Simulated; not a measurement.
Reactions of C2H5BF2O, SMILES `CBC(O)(F)F`.

Calculated with an electronic-structure code (gas phase, PBE0-D4/def2-TZVP geometries, no zero-point term in ΔE). CCSD(T)/CBS adds triple-zeta CCSD(T) − MP2 to the extrapolated MP2 energy (def2 sets, frozen cores). This one scheme is used for every species. Functionals use def2-TZVPP. For Ga, Ge outer-core shells are correlated without core-valence functions, which leaves a few kJ/mol of doubt a bond. Scalar relativity is left out up to krypton. Each species was taken in one conformer, which may not be the lowest.

```tsv
reaction	CCSD(T)/CBS(def2) (kJ/mol)
`CBC(O)(F)F` + `O[SiH](O)F` → `CBO[SiH](O)F` + `OC(F)F`	-156
`CBC(O)(F)F` + `NBN` → `CBNBN` + `OC(F)F`	-145
`CBC(O)(F)F` + `[GaH3]` → `C[BH][GaH2]` + `OC(F)F`	?
`CBC(O)(F)F` + `N[SiH3]` → `OC(F)(F)N[SiH3]` + `BC`	9
`CBC(O)(F)F` + `[SiH3][GeH3]` → `C[BH][GeH2][SiH3]` + `OC(F)F`	?
`CBC(O)(F)F` + `OCO` → `CBOCO` + `OC(F)F`	-160
```

Question: Fill in the missing values. (An estimate is asked.)

Answer: The calculation gave: `CBC(O)(F)F` + `[GaH3]` → `C[BH][GaH2]` + `OC(F)F`: -6.3 kJ/mol; `CBC(O)(F)F` + `[SiH3][GeH3]` → `C[BH][GeH2][SiH3]` + `OC(F)F`: -18.3 kJ/mol.

Largest T1 diagnostic: 0.013, for `[GaH3]`.

Wall times of runs on species here (4 to 13 atoms): PBE0-D4/def2-TZVPP single point (15 runs), 0.6 to 4.1 s each; PBE0-D4/def2-TZVP vibrational analysis (10 runs), 14 s to 2.1 min each. They ran on 2 to 4 threads of various AMD EPYC, Arm Neoverse and Intel Xeon processors (where recorded). Some hosts were shared with other jobs. The program was a development build.
